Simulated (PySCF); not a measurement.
**LrSI: from structure and modes to constants**

These are results of B3LYP in PySCF with Lr Stuttgart RSC 1997 with ECP60, S def2-SVP, I def2-SVP with ECP28; scalar-relativistic core potentials, no spin–orbit coupling; density-fitted integrals, not measurements.

The singlet minimum has Cs symmetry. Masses (u): Lr 262.10969, S 31.97207, I 126.90447.

```xyz
3
charge 0 multiplicity 1, angstrom
Lr   -0.0025   -0.7991    0.0000
S     2.2515   -1.2933    0.0000
I    -0.5640    1.9703    0.0000
```

Harmonic wavenumbers (cm⁻¹): 74.0 (a', ×1), 161.3 (a', ×1), 433.9 (a', ×1).

Find the principal moments of inertia and the rotational constants. What kind of rotor is it?

About the centre of mass I = 111.76, 804.21, 915.97 u Å². With B = 16.8576/I this gives 0.1508, 0.02096, 0.0184 cm⁻¹. The molecule is an asymmetric top with κ = -0.96.

What is the harmonic zero-point energy?

Half the sum of all 3 wavenumbers, 669/2 = 335 cm⁻¹, which is 4.0 kJ/mol (1 cm⁻¹ = 0.0119627 kJ/mol).

Find the vibrational entropy and heat capacity at 298.15 K.

With u = 1.43878 ω/T, each mode gives S = R[u/(eᵘ−1) − ln(1−e⁻ᵘ)] and C = R u² eᵘ/(eᵘ−1)².
```tsv
ω (cm⁻¹)	u	S (J/(mol K))	C (J/(mol K))
74.0	0.357	16.92	8.23
161.3	0.778	10.61	7.91
433.9	2.094	3.54	5.84
```
The sums over all modes are S = 31.1 and C = 22.0 J/(mol K); the softest mode gives 54 % of the entropy.

Give the standard entropy (298.15 K, 1 bar) by its translational, rotational, vibrational and spin parts, and Cp.

Sackur–Tetrode with M = 420.99 u gives 184.2; rotation with symmetry number 1 gives 124.3; vibration 31.1; spin R ln 1 = 0.0. The total is 339.6 J/(mol K), and Cp = 4 R + 22.0 = 55.2 J/(mol K).

Other isomers or separated fragments may lie lower. Spin–orbit coupling, left out here, can matter for elements this heavy.

Cost: the PySCF run behind this (3 atoms in its input) took 1.7 min (wall time) on 4 threads of Arm Neoverse V1. The host was shared, so the time is rough.
